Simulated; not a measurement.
Ligand exchange: CH2F2 + GeH2I2 → CHF2I + GeH3I

Species: CH2F2 (difluoromethane) `FCF`, singlet; GeH2I2 `[I][GeH2][I]`, singlet; CHF2I (difluoroiodomethane) `FC(F)I`, singlet; GeH3I `[GeH3][I]`, singlet. The partners trade H for I: C–H and Ge–I bonds give way to C–I and Ge–H.

Shapes, held fixed at every level: PBE0-D4/def2-TZVP. Programs: an electronic-structure code. The zero-point and thermal change to 298 K, harmonic and unscaled (PBE0-D4/def2-TZVP), is -11.1 kJ/mol.

```tsv
level	kind	ΔH(298 K) (kJ/mol)	less CCSD(T)/def2-TZVPP
PBE-D4/def2-TZVPP	GGA	+117.3	-10.5
wB97X-V/def2-TZVPP	range-separated hybrid	+125.4	-2.4
MP2/def2-SVP	perturbation theory	+138.6	+10.8
MP2/def2-TZVPP	perturbation theory	+136.5	+8.7
CCSD(T)/def2-SVP	coupled cluster or CI	+132.0	+4.2
CCSD/def2-TZVPP	coupled cluster or CI	+131.2	+3.4
CCSD(T)/def2-TZVPP	coupled cluster or CI	+127.8	0.0
```

The highest level, CCSD(T)/def2-TZVPP, gives ΔH(298 K) = +127.8 kJ/mol; the levels span +117.3 to +138.6. The column of differences is taken from that level and isn't an error. No measured value is set beside it here. For atoms past krypton def2 sets carry core potentials with scalar relativity. Relativity is left out for Ge unless named. Correlated rows may include outer-core shells of Ge, I, which these sets cover unevenly.

Timing: 20 timed runs behind this (inputs of 5 atoms) needed 0.3 to 96 s of wall time each (median 5.5 s), on 2 to 4 threads of AMD EPYC or Intel Xeon Platinum 8488C (where recorded). Of these: PBE-D4/def2-TZVPP single point (4 runs), 0.5 to 9.6 s each; PBE0-D4/def2-TZVP vibrational analysis (4 runs), 7 to 96 s each. This isn't a like-for-like benchmark. Some hosts were shared, and the program was a development build.
